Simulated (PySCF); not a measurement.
Species: C₅H₂BrClOS.
Z-matrix (Å and degrees, PBE0-D3(BJ)/def2-SVP geometry), rows numbered from 1:
```
O 
C   1  1.1888
Cl  2  1.7833  1  121.00
C   2  1.4598  1  125.91  3  -179.98
C   4  1.3787  2  130.30  1  -179.43
C   5  1.4144  4  111.48  2   179.80
Br  6  1.8715  5  123.37  4  -179.99
C   6  1.3768  5  113.16  4     0.00
S   8  1.7059  6  111.91  5     0.03
H   5  1.0891  4  123.48  2    -0.21
H   8  1.0892  6  127.21  5   179.98
```

Computed with PySCF at PBE0/pcSseg-1, non-relativistic, on one gas-phase PBE0-D3(BJ)/def2-SVP geometry that isn't relaxed in the solvent. The solvent is an IEF-PCM continuum (cavity from Bondi-type radii × 1.2). Only the electrostatic response of the medium enters. Spin–orbit coupling is left out although an atom past zinc is present.

```csv
run,E − E(gas) (kcal/mol),HOMO (eV),HOMO–LUMO gap (eV),dipole (D)
gas,0.00,-7.59,4.94,2.93
P,-4.00,-7.40,4.90,3.70
Q,-2.09,-7.48,4.92,3.33
```

**Question.** The runs were made in benzene and dichloromethane. Which run belongs to which solvent?

**Answer.** P = dichloromethane, Q = benzene. The dielectric constants are 2.271 (benzene), 8.93 (dichloromethane), and the energy falls further as ε rises. In this model the ground state sees the solvent through ε alone.

**Question.** How constant is the ratio of the lowering to (ε − 1)/(2ε + 1)?

**Answer.** 
```
        solvent  (ε − 1)/(2ε + 1)  E − E(gas) (kcal/mol)  ratio (kcal/mol)  polarisation term (kcal/mol)
        benzene             0.229                  -2.09              -9.1                         -2.24
dichloromethane             0.420                  -4.00              -9.5                         -4.56
```

The ratio changes by +4.1 % in size from benzene to dichloromethane. The polarisation term is half the interaction of the solute with the induced surface charges.

Cost: 3 timed runs behind this (PBE0/pcSseg-1 NMR shielding; inputs of 11 atoms) needed 25 to 38 s of wall time each, on one thread of Arm Neoverse V2. The hosts were shared with other jobs.
